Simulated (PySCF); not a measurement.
# Steps of a relaxation of [Hf(NC)2]2+

[Hf(NC)2]2+ (singlet). PySCF 2.14.0, RKS PBE0, Hf def2-SVP with ECP60, N def2-SVP, C def2-SVP; non-relativistic Hamiltonian with scalar-relativistic core potentials where named; density fitting; no spin-orbit coupling. Origin of the start: template. Columns: position (Å) and force (eV/Å). Energies are counted from the last step; some of the 12 steps are shown. Forces carry noise of the integration grid, about 0.01 to 0.03 eV/Å.

Run from Python with OMP_NUM_THREADS=2. Where DIIS fails, smearing, a level shift and second-order steps follow.
It took 24 s on 2 threads of Intel(R) Xeon(R) 6975P-C (Granite Rapids), on a shared host, from the converged density of the start.

```xyz
5
step 0  E = 1.194 eV
Hf    0.0000    0.0000   -0.2407     0.00    0.00    1.66
N     1.9015    0.0000    0.6103    -7.30    0.00   -2.66
C     2.9785    0.0000    1.0923     4.12    0.00    1.83
N    -1.9015    0.0000    0.6103     7.30    0.00   -2.66
C    -2.9785    0.0000    1.0923    -4.12    0.00    1.83
```

```xyz
5
step 4  E = 0.036 eV
Hf    0.0000    0.0000   -0.5383     0.00    0.00    0.21
N     1.5399    0.0000    0.6223    -0.38    0.00   -0.30
C     2.6055    0.0000    1.2292     0.13    0.00    0.19
N    -1.5399    0.0000    0.6223     0.38    0.00   -0.30
C    -2.6055    0.0000    1.2292    -0.13    0.00    0.19
```

```xyz
5
step 7  E = 0.007 eV
Hf    0.0000    0.0000   -0.6287     0.00    0.00   -0.03
N     1.4878    0.0000    0.5776     0.38    0.00    0.18
C     2.4733    0.0000    1.3191    -0.31    0.00   -0.17
N    -1.4878    0.0000    0.5776    -0.38    0.00    0.18
C    -2.4733    0.0000    1.3191     0.31    0.00   -0.17
```

**Question.** Where does the relaxation end?

**Answer.** It converges at step 11 in C2v:
```xyz
5
step 11  E = 0
Hf    0.0000    0.0000   -0.6554
N     1.4934    0.0000    0.5480
C     2.4144    0.0000    1.3620
N    -1.4934    0.0000    0.5480
C    -2.4144    0.0000    1.3620
```

**Question.** How did the contacts change?

**Answer.** 
| contact | start (Å) | end (Å) |
| --- | --- | --- |
| Hf1–N2 (NC) | 2.083 | 1.918 |
| Hf1–N4 (NC) | 2.083 | 1.918 |
